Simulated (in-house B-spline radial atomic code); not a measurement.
Ionisation energies with and without relativity, with size and susceptibility from the Dirac run. Dirac energy differences include first-order Breit, QED and recoil terms. NIST's values go from ground level to ground level; the uncertainty of those that are theory runs from under 0.1 % in few-electron ions to several per cent in heavy many-electron ones. Computed with an all-electron radial atomic-structure program (B-spline basis): non-relativistic Hartree-Fock and Dirac-Hartree-Fock, averages of the configuration (point nuclei without relativity, finite nuclei with it).

```json
{"ion": "Ca2+", "configuration": "[Ne] 3s2 3p6", "configuration after": "[Ne] 3s2 3p5", "ionisation non-relativistic (eV)": "49.91", "ionisation Dirac Breit and QED (eV)": "49.91", "tabulated value (eV)": "50.91316", "tabulated kind": "measured", "radius at density 0.001 (bohr)": "2.976", "diamagnetic susceptibility (10⁻⁶ cm³/mol)": "-12.174"}
{"ion": "Ni2+", "configuration": "[Ar] 3d8", "configuration after": "[Ar] 3d7", "ionisation non-relativistic (eV)": "34.78", "ionisation Dirac Breit and QED (eV)": "34.50", "tabulated value (eV)": "35.187", "tabulated kind": "measured", "radius at density 0.001 (bohr)": "2.875", "diamagnetic susceptibility (10⁻⁶ cm³/mol)": "-12.151"}
{"ion": "Te2+", "configuration": "[Kr] 4d10 5s2 5p2", "configuration after": "[Kr] 4d10 5s2 5p1", "ionisation non-relativistic (eV)": "26.14", "ionisation Dirac Breit and QED (eV)": "26.27", "tabulated value (eV)": "27.84", "tabulated kind": "measured", "radius at density 0.001 (bohr)": "3.963", "diamagnetic susceptibility (10⁻⁶ cm³/mol)": "-32.205"}
{"ion": "Ba2+", "configuration": "[Kr] 4d10 5s2 5p6", "configuration after": "[Kr] 4d10 5s2 5p5", "ionisation non-relativistic (eV)": "35.35", "ionisation Dirac Breit and QED (eV)": "35.58", "tabulated value (eV)": "35.8438", "tabulated kind": "measured", "radius at density 0.001 (bohr)": "3.751", "diamagnetic susceptibility (10⁻⁶ cm³/mol)": "-35.088"}
{"ion": "Sm2+", "configuration": "[Xe] 4f6", "configuration after": "[Xe] 4f5", "ionisation non-relativistic (eV)": "23.34", "ionisation Dirac Breit and QED (eV)": "19.68", "tabulated value (eV)": "23.55", "tabulated kind": "semi-empirical", "radius at density 0.001 (bohr)": "3.498", "diamagnetic susceptibility (10⁻⁶ cm³/mol)": "-31.972"}
{"ion": "Gd2+", "configuration": "[Xe] 4f7 5d1", "configuration after": "[Xe] 4f7", "ionisation non-relativistic (eV)": "19.56", "ionisation Dirac Breit and QED (eV)": "18.92", "tabulated value (eV)": "20.54", "tabulated kind": "semi-empirical", "radius at density 0.001 (bohr)": "3.707", "diamagnetic susceptibility (10⁻⁶ cm³/mol)": "-33.677"}
{"ion": "Os2+", "configuration": "[Xe] 4f14 5d6", "configuration after": "[Xe] 4f14 5d5", "ionisation non-relativistic (eV)": "28.25", "ionisation Dirac Breit and QED (eV)": "27.20", "tabulated value (eV)": "25", "tabulated kind": "tabulated theory", "radius at density 0.001 (bohr)": "3.631", "diamagnetic susceptibility (10⁻⁶ cm³/mol)": "-33.394"}
{"ion": "Th2+", "configuration": "[Rn] 5f1 6d1", "configuration after": "[Rn] 5f1", "ionisation non-relativistic (eV)": "17.78", "ionisation Dirac Breit and QED (eV)": "16.61", "tabulated value (eV)": "18.32", "tabulated kind": "semi-empirical", "radius at density 0.001 (bohr)": "4.167", "diamagnetic susceptibility (10⁻⁶ cm³/mol)": "-50.204"}
{"ion": "Am2+", "configuration": "[Rn] 5f7", "configuration after": "[Rn] 5f6", "ionisation non-relativistic (eV)": "26.01", "ionisation Dirac Breit and QED (eV)": "19.20", "tabulated value (eV)": "21.7", "tabulated kind": "semi-empirical", "radius at density 0.001 (bohr)": "3.683", "diamagnetic susceptibility (10⁻⁶ cm³/mol)": "-44.258"}
{"ion": "Lr2+", "configuration": "[Rn] 5f14 7s1", "configuration after": "[Rn] 5f14", "ionisation non-relativistic (eV)": "17.36", "ionisation Dirac Breit and QED (eV)": "20.58", "tabulated value (eV)": "21.8", "tabulated kind": "tabulated theory", "radius at density 0.001 (bohr)": "4.098", "diamagnetic susceptibility (10⁻⁶ cm³/mol)": "-45.374"}
```

Cost: 40 timed runs behind this took 0.03 to 2.5 s of wall time each (median 0.47 s), on one thread (processor not recorded).
